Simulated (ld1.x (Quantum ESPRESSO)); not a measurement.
**PBE TM dataset for tantalum, scalar-relativistic all-electron reference.**

```
Element                 : tantalum
Generator               : ld1.x (Quantum ESPRESSO) 7.5
Type                    : norm-conserving Troullier–Martins (Kleinman–Bylander form)
Functional              : PBE
Relativity              : scalar-relativistic
Frozen core             : [Xe]
Valence charge          : 19
Reference configuration : 4f14 5d3 6s2 6p0
Partial waves           : 6p (bound, empty): rc 2.65 bohr; 5d (bound): rc 1.80 bohr; 4f (bound): rc 0.50 bohr; 6s (bound): rc 2.85 bohr
Local potential         : the s channel
Core correction         : Bessel-smoothed model core inside 0.40 bohr
```

Problem. Is a potential produced?

Solution. No. ld1.x (Quantum ESPRESSO) 7.5 stopped with "run_pseudo: Errors in PS-KS equation": the pseudo-atom solver did not find the valence states with the expected number of nodes, which is the usual sign of a ghost state. Before that it printed "Warning: n=4, l=3 expected 0 nodes, found 1".

The calculation behind this lasted 0.66 s of wall time on one thread (processor not recorded).
